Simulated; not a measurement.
Stepwise reaction of `[CH3][GeH]([CH3])[C]#N` with hydrogen, as a gas-phase model of exchange steps in deposition or etching. ΔE in kJ/mol; ΔG adds harmonic PBE0-D4 terms to CCSD(T)/CBS, at 1 bar.

Program: an electronic-structure code. Geometries: PBE0-D4/def2-TZVP. ΔE: electronic, gas phase. CCSD(T)/CBS is the MP2 limit (def2-TZVPP, def2-QZVPP) plus CCSD(T) − MP2 in def2-TZVPP, frozen cores. This one scheme is used for every species. Functionals use def2-TZVPP. B3LYP here is the variant with VWN-RPA as its local correlation; programs differ in this. For Ge outer-core shells are correlated without core-valence functions, which leaves a few kJ/mol of doubt a bond. Scalar relativity is left out up to krypton.

```
step                                                  reaction  PBE-D4  B3LYP-D4  ωB97M-V  CCSD(T)/CBS  ΔG(400 K)
   1  `[CH3][GeH]([CH3])[C]#N` + H₂ → `[CH3][GeH2][C]#N` + CH₄   -30.5     -34.4    -31.8        -29.2      -23.9
```

(1) Give the row of step 2, `[CH3][GeH2][C]#N` + H₂ → `N#[C][GeH3]` + CH₄. (Estimate.)

(2) By hand: ΔE of the 2 steps together at CCSD(T)/CBS.

## Answers

(1) The calculation gave: 
```json
{"step": "2", "reaction": "`[CH3][GeH2][C]#N` + H₂ → `N#[C][GeH3]` + CH₄", "PBE-D4": "-30.7", "B3LYP-D4": "-34.9", "ωB97M-V": "-32.4", "CCSD(T)/CBS": "-29.3", "ΔG(400 K)": "-20.7"}
```

(2) (-29.2) + (-29.3) = -58.5 kJ/mol, or -29.2 kJ/mol a step.

In ΔE the steps differ by no more than 0.1 kJ/mol. All are downhill at CCSD(T)/CBS. ΔG lies between -23.9 and -20.7 kJ/mol a step. PBE-D4 differs from CCSD(T)/CBS by -1.4 to -1.3 kJ/mol a step. Isolated molecules leave out the surface, adducts and barriers. Largest T1 diagnostic: 0.013.

Wall-clock times of runs on species here (2 to 12 atoms): PBE-D4/def2-TZVPP single point (5 runs), 0.1 to 3.8 s each; B3LYP-D4/def2-TZVPP single point (5 runs), 0.1 to 8.1 s each; B97M-V/def2-TZVPP single point (5 runs), 0.15 to 12 s each; wB97M-V/def2-TZVPP single point (5 runs), 0.15 to 18 s each; CCSD(T)/def2-TZVPP single point (5 runs), 0.1 s to 5.4 min each; MP2/def2-QZVPP single point (3 runs), 6 to 48 s each. They ran on 2 to 4 threads of Arm Neoverse V1 (where recorded). Some hosts were shared, and the program was a development build.
